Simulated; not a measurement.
Pr4+, configuration [Xe] 4f1. Method: Dirac Kohn-Sham, PBE, spin-unpolarised, spherical densities, point nucleus; open shells fill j = l - 1/2 first; computed with a radial shooting solver on a logarithmic mesh with Libxc functionals.

Normalised radial functions P(r) = r R(r) (large component), r in bohr:

```
   r/bohr * 4d5/2, o 5s1/2 (the largest magnitude, 1.29, reaches the edge; | marks zero, & curves that meet)
 0.001735                             *o
 0.002652                             * o
 0.004084                             * o
 0.006241                             *  o
 0.009613                             *  o
  0.01469                             *  o
  0.02263                             |*o
  0.03457                            o| *
  0.05283                        o    |   *
  0.08138                        o    |        *
   0.1244                             |o            *
   0.1915                             |       o     *
   0.2927                             |*o
   0.4508         *        o          |
   0.6889  *                       o  |
    1.053              *              |                o
    1.622                         *   |                 o
    2.478                             *     o
    3.817                             *o
    5.832                             &
```

4d5/2: eigenvalue -159.28 eV, 1 radial node at r = 0.302 bohr, <r> = 0.721 bohr, 90 % of the charge inside 1.08 bohr. 5s1/2: eigenvalue -80.885 eV, 4 radial nodes at r = 0.0296, 0.117, 0.308, 0.731 bohr, <r> = 1.43 bohr, 90 % of the charge inside 2.03 bohr.

The run behind this took 0.17 s on one thread (processor not recorded).
